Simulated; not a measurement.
Reaction (ligand exchange at the Si–N bond): `CCN[SiH3]` + `CCB(O)S` → `CCB(S)O[SiH3]` + `CCN`

Calculated with an electronic-structure code (gas phase, PBE0-D4/def2-TZVP geometries, no zero-point term in ΔE). CCSD(T)/CBS is the MP2 limit (def2-TZVPP, def2-QZVPP) plus CCSD(T) − MP2 in def2-TZVPP, frozen cores. DFT in def2-TZVPP. One conformer a species, not always the lowest.

(1) Is it downhill or uphill in electronic energy at CCSD(T)/CBS, and by how much? (An estimate is asked.)

(2) What do these levels give: r2SCAN-D4, PBE0-D4, ωB97M-V, B2PLYP, PBE, r2SCAN, PBE0, SCS-MP2/def2-TZVPP, HF/def2-QZVPP, MP2/def2-QZVPP, MP2/CBS(def2), CCSD/CBS(def2)? (Best estimate.)

Largest T1 diagnostic among the species: 0.012.

## Answers

(1) The program gave: Downhill: ΔE = -41.1 kJ/mol.

(2) The calculation gave: r2SCAN-D4 -38.9, PBE0-D4 -35.8, ωB97M-V -38.5, B2PLYP -40.7, PBE -32.1, r2SCAN -38.3, PBE0 -34.3, SCS-MP2/def2-TZVPP -41.9, HF/def2-QZVPP -49.6, MP2/def2-QZVPP -40.2, MP2/CBS(def2) -40.1, CCSD/CBS(def2) -41.9 kJ/mol.

In def2-TZVPP, CCSD(T) changes the Hartree–Fock value by +8.0 kJ/mol (the triples alone add +0.8 kJ/mol) and MP2 changes it by +9.0 kJ/mol.

Wall-clock times of runs on species here: PBE0-D4/def2-TZVP vibrational analysis (3 runs), 47 s to 5 min each. They ran on 2 to 4 threads of AMD EPYC or Arm Neoverse V1 (where recorded). Some shared hosts; development build.
